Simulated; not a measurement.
Program: an electronic-structure code.

The input (input.yaml):

```yaml
crystal:
  periodic: [false, false, false]
  atoms:
    - { symbol: C, position_ang: [-0.061194, -1.639619, -0.11987] }
    - { symbol: C, position_ang: [0.264225, -0.555959, 0.59558] }
    - { symbol: F, position_ang: [0.794712, -0.725463, 1.818452] }
    - { symbol: B, position_ang: [0.084209, 0.928746, 0.143579] }
    - { symbol: S, position_ang: [-0.633886, 1.280416, -1.467199] }
    - { symbol: Cl, position_ang: [0.594813, 2.217722, 1.221836] }
    - { symbol: H, position_ang: [0.101545, -2.644335, 0.275091] }
    - { symbol: H, position_ang: [-0.491788, -1.531202, -1.115483] }
    - { symbol: H, position_ang: [-0.564136, 2.623396, -1.369086] }
basis:
  gaussian: { orbitals: def2-SVP }
hamiltonian:
  xc: r2scanh
  dispersion: d4
neb:
  order_check: false
  images: 7
  f_tol: 0.03
  max_iterations: 8
  initial_path: linear
  final_atoms:
    - { symbol: C, position_ang: [-0.061194, -1.639619, -0.11987] }
    - { symbol: C, position_ang: [0.264225, -0.555959, 0.59558] }
    - { symbol: F, position_ang: [0.794712, -0.725463, 1.818452] }
    - { symbol: B, position_ang: [0.084209, 0.928746, 0.143579] }
    - { symbol: S, position_ang: [-0.633886, 1.280416, -1.467199] }
    - { symbol: Cl, position_ang: [0.594813, 2.217722, 1.221836] }
    - { symbol: H, position_ang: [0.101545, -2.644335, 0.275091] }
    - { symbol: H, position_ang: [-0.491788, -1.531202, -1.115483] }
    - { symbol: H, position_ang: [-0.564136, 2.623396, -1.369086] }
```

Run as:

```bash
$ dft run input.yaml --threads 2 --pin off --max-ram 3072MiB --backend cpu --events-out ev --progress --plain --runs-dir out
```

Does this input run?

The program refused the input.

```
Error: invalid value for `neb.final_atoms`: is identical to crystal.atoms — the two endpoints must differ for a path to exist
```

The r2SCANh-D4/def2-SVP path search behind this (9 atoms in its input) lasted 0.04 s of wall time on 2 threads of Intel Xeon Platinum 8375C (Ice Lake). The host was shared, and the program was a development build.
